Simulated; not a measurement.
An input meant for cis-Sn(PH3)2Cl4 (SnP₂H₆Cl₄) (charge 0, singlet; atoms displaced at random, 0.08 Å in each coordinate).

```yaml
crystal:
  periodic: [false, false, false]
  atoms:
    - {symbol: Cl, position_ang: [-0.659179, -0.298566, -3.196352]}
    - {symbol: Cl, position_ang: [-3.144672, 0.511179, -0.497851]}
    - {symbol: Cl, position_ang: [-0.257744, 2.312311, -0.743696]}
    - {symbol: Cl, position_ang: [-0.683134, -2.313147, 0.007308]}
    - {symbol: P, position_ang: [-0.738808, 0.366310, 1.853500]}
    - {symbol: P, position_ang: [1.856587, -0.222863, -0.856074]}
    - {symbol: Sn, position_ang: [-0.979430, 0.017302, -0.893740]}
    - {symbol: H, position_ang: [0.195331, 0.313072, 2.710055]}
    - {symbol: H, position_ang: [-1.775951, -0.457200, 2.549514]}
    - {symbol: H, position_ang: [-1.533586, 1.788822, 2.434971]}
    - {symbol: H, position_ang: [2.283148, -1.662588, -1.375721]}
    - {symbol: H, position_ang: [2.828326, -0.287217, 0.215509]}
    - {symbol: H, position_ang: [2.546136, 0.529405, -1.898528]}
basis:
  gaussian: {orbitals: def2-mTZVP, fitting: {mean_field: cc-pVTZ-jkfit}}
hamiltonian: {xc: {name: SVWN5}}
scf: {omitted_lower_state_checks: [starts]}
output: {forces: true}
```

```sh
$ dft run in.yaml --threads 4 --pin off --events-out ev --progress --plain --max-ram 4787MiB
```

Shortened log:

```
Functional definition: SVWN5
Error: [file] the basis set cc-pVTZ-JKFIT has no functions for Sn
```

In the def2 sets Sn takes a core potential; there is no spin–orbit coupling.

Timing: the calculation behind this (13 atoms in its input) lasted 0.05 s of wall time on 4 threads of Arm Neoverse V2. The host was shared, so the time is rough. The program was a development build.
